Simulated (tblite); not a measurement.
Compound: C₂H₈N₂Si₂ (charge +1 and doublet state).
Numbering: `[CH:1]#[C:2][SiH2:3][NH+:4][SiH2:5][NH2:6]` (hydrogens: H7 on C1; H8, H9 on Si3; H10 on N4; H11, H12 on Si5; H13, H14 on N6)

Computed geometry: GFN2-xTB, gas phase. This method treats the open shell by occupation alone, without spin polarisation.

Give the optimised bond lengths and angles.

```json
{"bond": "C1≡C2", "length (Å)": "1.206", "order": "triple"}
{"bond": "C2–Si3", "length (Å)": "1.844", "order": "single"}
{"bond": "Si3–N4", "length (Å)": "1.762", "order": "single"}
{"bond": "N4–Si5", "length (Å)": "1.744", "order": "single"}
{"bond": "Si5–N6", "length (Å)": "1.705", "order": "single"}
{"bond": "C1–H7", "length (Å)": "1.054", "order": "single"}
{"bond": "Si3–H8, Si3–H9", "length (Å)": "1.469", "order": "single"}
{"bond": "N4–H10", "length (Å)": "1.011", "order": "single"}
{"bond": "Si5–H11, Si5–H12", "length (Å)": "1.470", "order": "single"}
{"bond": "N6–H13", "length (Å)": "1.010", "order": "single"}
{"bond": "N6–H14", "length (Å)": "1.007", "order": "single"}
```

Bonds in one row agree within 0.01 Å and their mean is given. Orders are formal, as drawn. A selection of angles:
```json
{"angle": "C2–C1–H7", "degrees": "179.3"}
{"angle": "C1–C2–Si3", "degrees": "174.6"}
{"angle": "C2–Si3–N4", "degrees": "108.8"}
{"angle": "C2–Si3–H8", "degrees": "112.5"}
{"angle": "C2–Si3–H9", "degrees": "111.1"}
{"angle": "N4–Si3–H8", "degrees": "104.9"}
{"angle": "N4–Si3–H9", "degrees": "104.4"}
{"angle": "H8–Si3–H9", "degrees": "114.4"}
{"angle": "Si3–N4–Si5", "degrees": "136.2"}
{"angle": "Si3–N4–H10", "degrees": "111.8"}
{"angle": "Si5–N4–H10", "degrees": "112.1"}
{"angle": "N4–Si5–N6", "degrees": "109.6"}
{"angle": "N4–Si5–H11", "degrees": "105.4"}
{"angle": "N6–Si5–H11", "degrees": "110.1"}
{"angle": "N6–Si5–H12", "degrees": "112.3"}
{"angle": "H11–Si5–H12", "degrees": "114.0"}
{"angle": "Si5–N6–H13", "degrees": "123.7"}
{"angle": "Si5–N6–H14", "degrees": "123.2"}
{"angle": "H13–N6–H14", "degrees": "112.6"}
```

Torsions: C2–Si3–N4–Si5 -13° (synperiplanar); Si3–N4–Si5–N6 -7° (synperiplanar). The mirror-image conformer, all signs reversed, is as good.

The 3 N–Si bonds span 1.705 Å (Si5–N6, drawn single) to 1.762 Å (Si3–N4, drawn single), a spread of 0.057 Å. Si5 (silicon bonded to 2 N and 2 H) is distorted tetrahedral (angles from 104.9° to 114.0°). Of the pairs four or more bonds apart, C2···H13 is among the closest relative to their van der Waals radii: 2.35 Å, 81 % of the sum of Bondi's values. Si3 (silicon bonded to C, N and 2 H) is distorted tetrahedral (angles from 104.4° to 114.4°). N4 (nitrogen bonded to 2 Si and H) is planar (angles 136.2°, 112.1° and 111.8°, sum 360.0°, 0.01 Å off the plane of its three neighbours). N6 (nitrogen bonded to Si and 2 H) is planar (angles 123.7°, 123.2° and 112.6°, sum 359.5°, 0.05 Å off the plane of its three neighbours).

Point group: C1 (no symmetry element, even within 0.4 Å). Its GFN2-xTB frequencies are all real (lowest 17 cm⁻¹). Torsions: C2–Si3–N4–Si5 -13°, Si3–N4–Si5–N6 -7°, N4–Si5–N6–H 5° and 176°. 3 starts were optimised and ended at 0.00, 0.51 and 1.35 kcal/mol (GFN2-xTB); the lowest of these is shown.

Wall-clock times with 14 atoms in the input: GFN2-xTB harmonic vibrations run, 0.44 s; GFN2-xTB geometry optimisation, 0.9 s. They ran on one thread of Arm Neoverse V2. The times give a sense of scale, and aren't a controlled comparison. The hosts were shared, so the times are rough.
